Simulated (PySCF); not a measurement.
# Energy of Rn⁺ (radon, charge +1) between two integer charges

The 6p beta orbital of [Xe] 4f14 5d10 6s2 6p5 is emptied in steps (occupation f), with all orbitals relaxed, ending at [Xe] 4f14 5d10 6s2 6p4. All numbers are calculated (PySCF 2.14, a scalar-relativistic core potential, in def2-SVP with the def2 core potential (60 electrons)). The exact energy is a straight line in f; departures are measured from the line between the end points of the same method.

Problem. Among UHF, LDA, PBE, PBE0, r2SCAN, LC-wPBE, BHandHLYP, wB97X, r2SCAN0, HSE06, which shows the largest delocalisation error (convex curve), and which is closest to linear?

Solution. Most convex: LDA (-1.056 eV at f = 0.4); closest to linear: LC-wPBE (-0.066 eV).

| f | UHF (eV) | LDA (eV) | PBE (eV) | PBE0 (eV) | r2SCAN (eV) | LC-wPBE (eV) | BHandHLYP (eV) | wB97X (eV) | r2SCAN0 (eV) | HSE06 (eV) |
| --- | --- | --- | --- | --- | --- | --- | --- | --- | --- | --- |
| 1 | 0.000 | 0.000 | 0.000 | 0.000 | 0.000 | 0.000 | 0.000 | 0.000 | 0.000 | 0.000 |
| 0.8 | 0.114 | -0.701 | -0.677 | -0.483 | -0.620 | -0.047 | -0.308 | -0.137 | -0.445 | -0.554 |
| 0.6 | 0.167 | -1.054 | -1.016 | -0.723 | -0.920 | -0.069 | -0.464 | -0.217 | -0.658 | -0.831 |
| 0.4 | 0.164 | -1.056 | -1.017 | -0.722 | -0.908 | -0.066 | -0.468 | -0.230 | -0.648 | -0.831 |
| 0.2 | 0.107 | -0.704 | -0.678 | -0.481 | -0.598 | -0.042 | -0.315 | -0.164 | -0.427 | -0.553 |
| 0 | 0.000 | 0.000 | 0.000 | 0.000 | 0.000 | 0.000 | 0.000 | 0.000 | 0.000 | 0.000 |

```csv
method,E(f=0) − E(f=1) (eV),−ε at f=1 (eV),−ε at f=0.4 (eV)
UHF,18.842,19.566,18.690
LDA,20.163,15.793,21.037
PBE,19.825,15.598,20.671
PBE0,19.865,16.847,20.472
r2SCAN,19.818,15.906,20.633
LC-wPBE,19.892,19.594,19.959
BHandHLYP,19.845,17.933,20.216
wB97X,19.941,19.123,20.057
r2SCAN0,19.860,17.053,20.448
HSE06,19.880,16.425,20.575
```

Reference removal energy between the ground levels: 18.99 ± 0.06 eV (theoretical estimate listed by NIST; NIST Atomic Spectra Database, ionization energies). The calculation has no spin-orbit coupling. UHF lacks correlation.

Timing: 10 timed runs behind this needed 0.34 to 11 s of wall time each (median 5.7 s), on one thread of Arm Neoverse V2. The hosts were shared, so the times are rough.
